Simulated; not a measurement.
Polarisability of the rutherfordium ion Rf+, [Rn] 5f14 6d1 7s2, at imaginary frequency. All-electron calculation, scalar-relativistic Kohn-Sham, LB94 model potential, spin-polarised, spherical densities, finite nucleus; open shells are filled with parallel spins first (spin-orbit coupling, left out, can overturn this in heavy ions); Fermi nuclear charge, rms radius 5.95 fm (estimated from 0.836 A^(1/3) + 0.57 fm). Program: a radial shooting solver on a logarithmic mesh with Libxc functionals. Response by self-consistent Sternheimer equations with the Hartree and adiabatic LDA kernel, the relativistic mass of each level held fixed and spin-orbit coupling left out.

| w (hartree) | alpha1(iw) (bohr^3) |
|---|---|
| 0.00266 | 36.58 |
| 0.0143 | 36.50 |
| 0.0360 | 36.04 |
| 0.0697 | 34.67 |
| 0.118 | 31.73 |
| 0.186 | 26.96 |
| 0.280 | 20.99 |
| 0.413 | 15.13 |
| 0.605 | 10.35 |
| 0.892 | 6.877 |
| 1.35 | 4.418 |
| 2.12 | 2.650 |
| 3.59 | 1.387 |
| 6.94 | 0.5524 |
| 17.5 | 0.1253 |

Static values: alpha1 = 36.58 bohr^3 (5.421 angstrom^3; uncoupled 64.83). C6 = 364.4, triple-dipole C9 = 9079 atomic units. One-pole (London) frequency 4 C6 / (3 alpha1^2) = 0.363 hartree, against 0.543 for minus the highest occupied eigenvalue.

The run behind this took 2.2 s (wall time) on one thread (processor not recorded).
